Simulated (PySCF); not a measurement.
Isomers of C3H12AsB, from PBE0-D3(BJ)/def2-SVP geometry optimisation, gas phase in PySCF. One conformer each, no zero-point energy, no frequencies.

Question: Which is lowest in electronic energy at this level?
A. `[CH3:1][CH2:2][CH2:3][BH2-:4][AsH3+:5]` with C1–C2–C3–B4 -64°, C2–C3–B4–As5 82°: A = 5238, B = 1476, C = 1238 MHz, dipole 3.37 D
B. B(AsH3)Me3, `CB(C)(C)<-[AsH3]`: A = 3743, B = 1745, C = 1743 MHz, dipole 2.80 D
C. `[BH3-:1][AsH2+:2][CH:3]([CH3:4])[CH3:5]` with B1–As2–C3–C4 55°: A = 5179, B = 2057, C = 1614 MHz, dipole 4.84 D
D. `[BH3-:1][AsH2+:2][CH2:3][CH2:4][CH3:5]` with B1–As2–C3–C4 180°, As2–C3–C4–C5 180°: A = 10399, B = 1236, C = 1152 MHz, dipole 5.02 D

Answer: B. That is B(AsH3)Me3, `CB(C)(C)<-[AsH3]`, 11.3 kcal/mol below the next.

| SMILES | mapped SMILES | E (Eh) | relative (kcal/mol) | relative (kJ/mol) | dipole (D) |
| --- | --- | --- | --- | --- | --- |
| CB(C)(C)<-[AsH3] | – | -2381.43080 | 0.0 | 0.0 | 2.80 |
| [BH3-][AsH2+]C(C)C | [BH3-:1][AsH2+:2][CH:3]([CH3:4])[CH3:5] | -2381.41287 | 11.3 | 47.1 | 4.84 |
| [BH3-][AsH2+]CCC | [BH3-:1][AsH2+:2][CH2:3][CH2:4][CH3:5] | -2381.41201 | 11.8 | 49.3 | 5.02 |
| CCC[BH2-][AsH3+] | [CH3:1][CH2:2][CH2:3][BH2-:4][AsH3+:5] | -2381.40783 | 14.4 | 60.3 | 3.37 |

Time and hardware: 4 timed runs behind this (PBE0-D3(BJ)/def2-SVP geometry optimisation; inputs of 17 atoms) took 42 s to 1.8 min of wall time each, on one thread of Intel Xeon at 2.7 GHz (where recorded). Some hosts were shared with other jobs, which can slow a run.
